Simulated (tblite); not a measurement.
Record of a relaxation.

C6H8NO2 (doublet state).
SMILES with atom numbers: `[CH3:1][O:2][C@H:3]([CH3:4])[c:5]1[c:6][n:7][o:8][cH:9]1` (hydrogens: H10, H11, H12 on C1; H13 on C3; H14, H15, H16 on C4; H17 on C9)
Bond orders are those of one Lewis drawing.

Computed with GFN2-xTB (tblite), gas phase: L-BFGS steps from a force-field or distance-geometry start until the largest atomic force falls under 0.01 eV/Å. 11 of its 132 geometries are shown.

Step 0: E = -756.2594 eV, largest atomic force 3.598 eV/Å
```
atom  x, y, z in Å  |  force x, y, z in eV/Å
C1      1.935    0.734   -1.040   -0.613  -0.018  -0.170
O2      0.849   -0.158   -0.912    0.298   0.334  -0.337
C3      0.328   -0.089    0.403    0.036   1.063  -0.295
C4      0.526   -1.403    1.052    1.234  -2.081   1.565
C5     -1.095    0.322    0.272    0.422  -0.584  -0.492
C6     -1.867    1.048    1.148   -2.609   0.343  -1.071
N7     -3.097    1.196    0.621    1.413   1.114   3.116
O8     -3.122    0.606   -0.519   -0.669  -0.857  -2.126
C9     -1.954    0.055   -0.801    1.384  -0.285   0.452
H10     2.297    0.628   -2.073    0.045   0.188   0.514
H11     1.529    1.755   -0.833    0.724  -0.356  -0.287
H12     2.660    0.420   -0.279    0.407   0.462  -0.373
H13     0.874    0.673    1.013   -0.349  -0.172  -0.493
H14     1.331   -1.985    0.505   -0.786   0.723   0.625
H15    -0.368   -2.032    1.017    0.164   0.162   0.204
H16     0.884   -1.260    2.127   -0.660  -0.451  -1.302
H17    -1.717   -0.498   -1.709   -0.441   0.413   0.471
```

Step 13: E = -756.8044 eV, largest atomic force 0.160 eV/Å
```
atom  x, y, z in Å  |  force x, y, z in eV/Å
C1      1.979    0.762   -1.069   -0.021  -0.015  -0.003
O2      0.897   -0.117   -0.896   -0.005  -0.042   0.014
C3      0.332   -0.098    0.413   -0.101   0.060  -0.008
C4      0.526   -1.464    1.096    0.017  -0.047   0.010
C5     -1.113    0.282    0.283   -0.033   0.040   0.025
C6     -1.962    1.028    1.132    0.057   0.066   0.113
N7     -3.138    1.222    0.667    0.123  -0.101   0.017
O8     -3.165    0.604   -0.555    0.033  -0.076  -0.050
C9     -1.962    0.050   -0.768    0.055   0.002  -0.033
H10     2.321    0.635   -2.095   -0.014  -0.020  -0.012
H11     1.672    1.804   -0.918    0.036   0.011  -0.003
H12     2.798    0.521   -0.382    0.037   0.034  -0.010
H13     0.837    0.676    1.007   -0.040  -0.017   0.027
H14     1.318   -2.000    0.581    0.070   0.019  -0.013
H15    -0.369   -2.077    1.046   -0.079   0.053  -0.044
H16     0.810   -1.346    2.138   -0.067   0.033   0.005
H17    -1.788   -0.470   -1.689   -0.070   0.003  -0.035
```

Step 26: E = -756.8274 eV, largest atomic force 0.149 eV/Å
```
atom  x, y, z in Å  |  force x, y, z in eV/Å
C1      2.007    0.760   -1.091    0.026   0.005  -0.019
O2      0.947   -0.134   -0.878   -0.011   0.041  -0.006
C3      0.353   -0.067    0.414    0.069  -0.105   0.008
C4      0.479   -1.443    1.098   -0.022  -0.013  -0.038
C5     -1.085    0.308    0.265    0.044   0.032   0.036
C6     -1.927    1.003    1.158   -0.073   0.009  -0.057
N7     -3.124    1.141    0.730   -0.145   0.016   0.032
O8     -3.172    0.536   -0.498    0.058   0.051   0.099
C9     -1.954    0.041   -0.762    0.058   0.059   0.010
H10     2.316    0.611   -2.123    0.031   0.015  -0.033
H11     1.698    1.803   -0.954   -0.024  -0.011  -0.011
H12     2.857    0.552   -0.428   -0.027  -0.013   0.006
H13     0.865    0.698    1.016   -0.058  -0.067  -0.023
H14     1.335   -1.954    0.666    0.040  -0.030   0.073
H15    -0.408   -2.041    0.909    0.031  -0.031  -0.030
H16     0.616   -1.356    2.173   -0.025   0.088  -0.033
H17    -1.810   -0.448   -1.703    0.028  -0.047  -0.014
```

Step 39: E = -756.8606 eV, largest atomic force 0.098 eV/Å
```
atom  x, y, z in Å  |  force x, y, z in eV/Å
C1      2.022    0.759   -1.143   -0.003   0.003   0.000
O2      0.962   -0.135   -0.914    0.040  -0.043   0.018
C3      0.387   -0.062    0.384   -0.045   0.029  -0.012
C4      0.422   -1.429    1.079    0.032  -0.025   0.032
C5     -1.048    0.347    0.280   -0.040  -0.015   0.014
C6     -1.905    0.962    1.218    0.017   0.071   0.033
N7     -3.121    1.056    0.829    0.087  -0.028  -0.010
O8     -3.165    0.490   -0.415   -0.019  -0.005  -0.094
C9     -1.931    0.064   -0.728   -0.008   0.067  -0.022
H10     2.345    0.594   -2.169   -0.034   0.001  -0.004
H11     1.707    1.803   -1.024   -0.032   0.000  -0.031
H12     2.869    0.573   -0.471   -0.021  -0.042   0.028
H13     0.944    0.659    0.995   -0.049   0.044  -0.002
H14     1.397   -1.888    0.947    0.036   0.006   0.048
H15    -0.337   -2.088    0.665    0.071  -0.006  -0.063
H16     0.218   -1.285    2.137    0.028  -0.085   0.039
H17    -1.773   -0.406   -1.680   -0.060   0.029   0.025
```

Step 52: E = -756.8980 eV, largest atomic force 0.081 eV/Å
```
atom  x, y, z in Å  |  force x, y, z in eV/Å
C1      1.976    0.730   -1.155    0.009   0.009   0.017
O2      0.933   -0.174   -0.900    0.043  -0.041   0.012
C3      0.371   -0.092    0.404    0.003  -0.026  -0.014
C4      0.485   -1.455    1.099   -0.016   0.007  -0.024
C5     -1.067    0.306    0.296    0.036   0.055  -0.012
C6     -1.895    0.965    1.232   -0.018  -0.030  -0.007
N7     -3.095    1.141    0.827   -0.026  -0.001  -0.018
O8     -3.157    0.610   -0.434    0.031   0.019   0.017
C9     -1.946    0.118   -0.739    0.012  -0.028   0.034
H10     2.309    0.539   -2.174   -0.041   0.002  -0.006
H11     1.638    1.769   -1.070   -0.006   0.030  -0.032
H12     2.820    0.577   -0.472    0.012  -0.014   0.024
H13     0.904    0.665    0.998   -0.023  -0.029  -0.011
H14     1.529   -1.754    1.173   -0.061   0.053   0.004
H15    -0.049   -2.197    0.511    0.015  -0.014   0.022
H16     0.050   -1.402    2.095    0.028  -0.011  -0.030
H17    -1.814   -0.335   -1.702   -0.001   0.019   0.024
```

Step 66: E = -756.9006 eV, largest atomic force 0.027 eV/Å
```
atom  x, y, z in Å  |  force x, y, z in eV/Å
C1      1.972    0.730   -1.163   -0.002  -0.006   0.000
O2      0.947   -0.191   -0.895    0.012  -0.010   0.020
C3      0.375   -0.097    0.403    0.002  -0.003   0.014
C4      0.477   -1.458    1.102   -0.006  -0.012  -0.011
C5     -1.058    0.318    0.294   -0.007  -0.025   0.009
C6     -1.890    0.960    1.239   -0.002  -0.013   0.000
N7     -3.091    1.134    0.838    0.006   0.016  -0.009
O8     -3.151    0.617   -0.428    0.002  -0.003   0.004
C9     -1.940    0.130   -0.738    0.002   0.008  -0.005
H10     2.299    0.530   -2.181   -0.011   0.012  -0.005
H11     1.617    1.766   -1.091   -0.002  -0.013  -0.011
H12     2.821    0.596   -0.482   -0.008   0.014   0.005
H13     0.911    0.651    1.002    0.010   0.015  -0.005
H14     1.523   -1.727    1.224   -0.004  -0.005   0.012
H15    -0.008   -2.215    0.493   -0.010   0.006  -0.006
H16    -0.002   -1.419    2.077    0.013   0.012  -0.010
H17    -1.809   -0.313   -1.705    0.003   0.006  -0.003
```

Step 79: E = -756.9074 eV, largest atomic force 0.148 eV/Å
```
atom  x, y, z in Å  |  force x, y, z in eV/Å
C1      1.898    0.746   -1.202   -0.008   0.001  -0.009
O2      1.026   -0.296   -0.842    0.017   0.105   0.032
C3      0.415   -0.144    0.430    0.000  -0.004   0.011
C4      0.458   -1.496    1.149    0.036   0.037  -0.008
C5     -1.008    0.299    0.295    0.019   0.009  -0.013
C6     -1.845    0.894    1.267   -0.010   0.036  -0.054
N7     -3.030    1.133    0.852   -0.011   0.014  -0.047
O8     -3.074    0.708   -0.450    0.009  -0.058   0.016
C9     -1.869    0.205   -0.767    0.029  -0.018   0.038
H10     2.232    0.514   -2.211    0.037   0.030  -0.005
H11     1.401    1.726   -1.200   -0.010  -0.088  -0.006
H12     2.766    0.787   -0.529   -0.059   0.014  -0.054
H13     0.954    0.619    1.016    0.009  -0.111   0.036
H14     1.479   -1.761    1.406    0.022   0.053   0.045
H15     0.074   -2.254    0.478   -0.098  -0.088  -0.067
H16    -0.155   -1.462    2.044    0.034  -0.013   0.075
H17    -1.731   -0.206   -1.748   -0.017   0.081   0.009
```

Step 92: E = -756.9529 eV, largest atomic force 0.097 eV/Å
```
atom  x, y, z in Å  |  force x, y, z in eV/Å
C1      1.689    0.783   -1.246    0.000   0.004  -0.015
O2      1.195   -0.422   -0.717   -0.050  -0.035   0.010
C3      0.497   -0.251    0.500    0.005   0.006   0.019
C4      0.436   -1.592    1.232    0.006  -0.010  -0.013
C5     -0.892    0.267    0.283    0.036   0.031   0.055
C6     -1.763    0.835    1.241    0.028   0.025   0.052
N7     -2.899    1.182    0.771   -0.029   0.041  -0.029
O8     -2.868    0.873   -0.561   -0.066  -0.063  -0.033
C9     -1.675    0.320   -0.838    0.007  -0.003  -0.015
H10     2.107    0.559   -2.225   -0.011  -0.058   0.015
H11     0.895    1.528   -1.351   -0.039   0.054  -0.054
H12     2.473    1.198   -0.603    0.052   0.034   0.034
H13     1.037    0.476    1.131   -0.002  -0.006   0.021
H14     1.439   -1.922    1.483    0.026  -0.019  -0.023
H15    -0.029   -2.336    0.592   -0.006  -0.002  -0.004
H16    -0.144   -1.484    2.146    0.004  -0.017  -0.018
H17    -1.505    0.001   -1.848    0.040   0.019   0.001
```

Step 105: E = -756.9628 eV, largest atomic force 0.062 eV/Å
```
atom  x, y, z in Å  |  force x, y, z in eV/Å
C1      1.676    0.791   -1.244   -0.005   0.011   0.006
O2      1.170   -0.405   -0.707    0.016   0.051   0.031
C3      0.494   -0.239    0.525   -0.004  -0.007   0.015
C4      0.434   -1.597    1.224   -0.002  -0.034   0.000
C5     -0.891    0.292    0.313    0.001   0.000  -0.003
C6     -1.786    0.874    1.239   -0.007   0.014  -0.024
N7     -2.918    1.192    0.736    0.015  -0.016   0.003
O8     -2.863    0.840   -0.586    0.030   0.012   0.009
C9     -1.654    0.306   -0.826   -0.017  -0.024   0.007
H10     2.116    0.532   -2.205    0.007   0.005  -0.004
H11     0.889    1.541   -1.392   -0.004  -0.035  -0.019
H12     2.448    1.224   -0.594   -0.007  -0.023   0.000
H13     1.053    0.465    1.164   -0.009   0.033  -0.009
H14     1.443   -1.970    1.380   -0.010  -0.004  -0.028
H15    -0.109   -2.304    0.602    0.014  -0.002   0.009
H16    -0.064   -1.503    2.185   -0.019   0.012  -0.029
H17    -1.447   -0.028   -1.824    0.000   0.007   0.036
```

Step 118: E = -756.9646 eV, largest atomic force 0.022 eV/Å
```
atom  x, y, z in Å  |  force x, y, z in eV/Å
C1      1.664    0.791   -1.252   -0.001  -0.001   0.008
O2      1.187   -0.404   -0.686    0.000  -0.007  -0.007
C3      0.500   -0.237    0.538    0.009  -0.001  -0.002
C4      0.432   -1.605    1.221   -0.002   0.014  -0.013
C5     -0.883    0.296    0.322    0.006  -0.007   0.007
C6     -1.779    0.881    1.244    0.011   0.008   0.003
N7     -2.909    1.201    0.737   -0.009   0.002  -0.004
O8     -2.849    0.849   -0.585   -0.005   0.003   0.003
C9     -1.642    0.309   -0.818    0.004   0.002   0.000
H10     2.119    0.516   -2.201    0.008   0.012   0.008
H11     0.857    1.511   -1.429   -0.005   0.000  -0.013
H12     2.417    1.260   -0.607    0.002   0.001   0.005
H13     1.052    0.467    1.184    0.005  -0.002   0.004
H14     1.438   -1.974    1.396    0.005   0.000   0.001
H15    -0.089   -2.305    0.574   -0.006  -0.003   0.007
H16    -0.095   -1.522    2.167   -0.006  -0.008   0.001
H17    -1.427   -0.023   -1.815   -0.016  -0.013  -0.007
```

Step 131: E = -756.9682 eV, largest atomic force 0.010 eV/Å
```
atom  x, y, z in Å  |  force x, y, z in eV/Å
C1      1.666    0.811   -1.243   -0.004   0.006  -0.001
O2      1.210   -0.394   -0.683    0.003   0.007   0.003
C3      0.507   -0.242    0.533   -0.002  -0.003  -0.001
C4      0.424   -1.620    1.193    0.001  -0.002  -0.003
C5     -0.871    0.304    0.319    0.000   0.000  -0.002
C6     -1.724    0.970    1.227    0.000   0.004  -0.005
N7     -2.864    1.280    0.738    0.003   0.004  -0.004
O8     -2.856    0.839   -0.558    0.003  -0.001   0.004
C9     -1.668    0.258   -0.794   -0.001  -0.002   0.001
H10     2.235    0.538   -2.129   -0.005   0.007   0.001
H11     0.838    1.469   -1.531    0.001  -0.004   0.006
H12     2.316    1.351   -0.543    0.002  -0.006  -0.007
H13     1.057    0.448    1.197   -0.003  -0.003  -0.003
H14     1.427   -2.003    1.360    0.002  -0.001   0.005
H15    -0.106   -2.305    0.537   -0.004   0.003  -0.001
H16    -0.100   -1.548    2.142   -0.001  -0.004  -0.001
H17    -1.499   -0.144   -1.774    0.005  -0.006   0.006
```

**Question.** Summarise the path.

**Answer.** The energy falls by 0.7088 eV from step 0 to step 131; nine tenths of that is first reached at step 52. It rises by more than 0.2 meV at steps 81 and 87. The largest force goes from 3.598 to 0.010 eV/Å. Among the bonds N7–O8 changes most, from 1.284 to 1.369 Å; the atoms move by 0.568 Å rms after alignment.

**Question.** Follow the three bonds and two angles with the largest change from start to end.

**Answer.** 
```json
{"step": "0", "E above end (eV)": "0.7088", "largest force (eV/Å)": "3.598", "N7–O8 (Å)": "1.284", "C6–N7 (Å)": "1.346", "C4–H16 (Å)": "1.142", "O8–C9–H17 (°)": "125.6", "O2–C1–H12 (°)": "105.4"}
{"step": "6", "E above end (eV)": "0.2030", "largest force (eV/Å)": "0.271", "N7–O8 (Å)": "1.365", "C6–N7 (Å)": "1.281", "C4–H16 (Å)": "1.086", "O8–C9–H17 (°)": "118.1", "O2–C1–H12 (°)": "111.4"}
{"step": "11", "E above end (eV)": "0.1699", "largest force (eV/Å)": "0.149", "N7–O8 (Å)": "1.373", "C6–N7 (Å)": "1.279", "C4–H16 (Å)": "1.086", "O8–C9–H17 (°)": "118.9", "O2–C1–H12 (°)": "110.7"}
{"step": "17", "E above end (eV)": "0.1567", "largest force (eV/Å)": "0.067", "N7–O8 (Å)": "1.370", "C6–N7 (Å)": "1.279", "C4–H16 (Å)": "1.086", "O8–C9–H17 (°)": "118.0", "O2–C1–H12 (°)": "111.8"}
{"step": "23", "E above end (eV)": "0.1481", "largest force (eV/Å)": "0.107", "N7–O8 (Å)": "1.367", "C6–N7 (Å)": "1.280", "C4–H16 (Å)": "1.087", "O8–C9–H17 (°)": "117.2", "O2–C1–H12 (°)": "111.6"}
{"step": "28", "E above end (eV)": "0.1354", "largest force (eV/Å)": "0.103", "N7–O8 (Å)": "1.370", "C6–N7 (Å)": "1.279", "C4–H16 (Å)": "1.087", "O8–C9–H17 (°)": "118.1", "O2–C1–H12 (°)": "112.0"}
{"step": "34", "E above end (eV)": "0.1218", "largest force (eV/Å)": "0.185", "N7–O8 (Å)": "1.370", "C6–N7 (Å)": "1.280", "C4–H16 (Å)": "1.090", "O8–C9–H17 (°)": "117.8", "O2–C1–H12 (°)": "111.5"}
{"step": "40", "E above end (eV)": "0.1053", "largest force (eV/Å)": "0.130", "N7–O8 (Å)": "1.368", "C6–N7 (Å)": "1.280", "C4–H16 (Å)": "1.089", "O8–C9–H17 (°)": "118.7", "O2–C1–H12 (°)": "111.8"}
{"step": "46", "E above end (eV)": "0.0849", "largest force (eV/Å)": "0.136", "N7–O8 (Å)": "1.369", "C6–N7 (Å)": "1.279", "C4–H16 (Å)": "1.088", "O8–C9–H17 (°)": "117.8", "O2–C1–H12 (°)": "110.3"}
{"step": "51", "E above end (eV)": "0.0719", "largest force (eV/Å)": "0.092", "N7–O8 (Å)": "1.370", "C6–N7 (Å)": "1.278", "C4–H16 (Å)": "1.088", "O8–C9–H17 (°)": "118.1", "O2–C1–H12 (°)": "111.6"}
{"step": "57", "E above end (eV)": "0.0686", "largest force (eV/Å)": "0.026", "N7–O8 (Å)": "1.369", "C6–N7 (Å)": "1.279", "C4–H16 (Å)": "1.087", "O8–C9–H17 (°)": "117.9", "O2–C1–H12 (°)": "111.5"}
{"step": "63", "E above end (eV)": "0.0680", "largest force (eV/Å)": "0.024", "N7–O8 (Å)": "1.369", "C6–N7 (Å)": "1.279", "C4–H16 (Å)": "1.087", "O8–C9–H17 (°)": "118.0", "O2–C1–H12 (°)": "111.5"}
{"step": "68", "E above end (eV)": "0.0673", "largest force (eV/Å)": "0.030", "N7–O8 (Å)": "1.369", "C6–N7 (Å)": "1.279", "C4–H16 (Å)": "1.086", "O8–C9–H17 (°)": "117.9", "O2–C1–H12 (°)": "111.5"}
{"step": "74", "E above end (eV)": "0.0661", "largest force (eV/Å)": "0.039", "N7–O8 (Å)": "1.369", "C6–N7 (Å)": "1.279", "C4–H16 (Å)": "1.086", "O8–C9–H17 (°)": "117.7", "O2–C1–H12 (°)": "111.4"}
{"step": "80", "E above end (eV)": "0.0590", "largest force (eV/Å)": "0.229", "N7–O8 (Å)": "1.370", "C6–N7 (Å)": "1.278", "C4–H16 (Å)": "1.089", "O8–C9–H17 (°)": "118.2", "O2–C1–H12 (°)": "111.0"}
{"step": "85", "E above end (eV)": "0.0398", "largest force (eV/Å)": "0.257", "N7–O8 (Å)": "1.371", "C6–N7 (Å)": "1.278", "C4–H16 (Å)": "1.085", "O8–C9–H17 (°)": "117.7", "O2–C1–H12 (°)": "111.6"}
{"step": "91", "E above end (eV)": "0.0165", "largest force (eV/Å)": "0.112", "N7–O8 (Å)": "1.369", "C6–N7 (Å)": "1.279", "C4–H16 (Å)": "1.086", "O8–C9–H17 (°)": "117.2", "O2–C1–H12 (°)": "110.9"}
{"step": "97", "E above end (eV)": "0.0096", "largest force (eV/Å)": "0.095", "N7–O8 (Å)": "1.369", "C6–N7 (Å)": "1.279", "C4–H16 (Å)": "1.086", "O8–C9–H17 (°)": "117.3", "O2–C1–H12 (°)": "111.1"}
{"step": "103", "E above end (eV)": "0.0063", "largest force (eV/Å)": "0.052", "N7–O8 (Å)": "1.369", "C6–N7 (Å)": "1.278", "C4–H16 (Å)": "1.087", "O8–C9–H17 (°)": "117.4", "O2–C1–H12 (°)": "111.2"}
{"step": "108", "E above end (eV)": "0.0046", "largest force (eV/Å)": "0.034", "N7–O8 (Å)": "1.369", "C6–N7 (Å)": "1.279", "C4–H16 (Å)": "1.087", "O8–C9–H17 (°)": "117.6", "O2–C1–H12 (°)": "110.9"}
{"step": "114", "E above end (eV)": "0.0038", "largest force (eV/Å)": "0.025", "N7–O8 (Å)": "1.369", "C6–N7 (Å)": "1.279", "C4–H16 (Å)": "1.087", "O8–C9–H17 (°)": "117.7", "O2–C1–H12 (°)": "111.1"}
{"step": "120", "E above end (eV)": "0.0035", "largest force (eV/Å)": "0.026", "N7–O8 (Å)": "1.369", "C6–N7 (Å)": "1.278", "C4–H16 (Å)": "1.086", "O8–C9–H17 (°)": "117.8", "O2–C1–H12 (°)": "111.2"}
{"step": "125", "E above end (eV)": "0.0011", "largest force (eV/Å)": "0.055", "N7–O8 (Å)": "1.369", "C6–N7 (Å)": "1.279", "C4–H16 (Å)": "1.086", "O8–C9–H17 (°)": "117.7", "O2–C1–H12 (°)": "111.1"}
{"step": "131", "E above end (eV)": "0.0000", "largest force (eV/Å)": "0.010", "N7–O8 (Å)": "1.369", "C6–N7 (Å)": "1.279", "C4–H16 (Å)": "1.086", "O8–C9–H17 (°)": "117.5", "O2–C1–H12 (°)": "111.1"}
```

What follows is the cost of the whole relaxation. Time: 0.86 s of wall time. Hardware: Arm Neoverse V1, one thread, on a shared host.
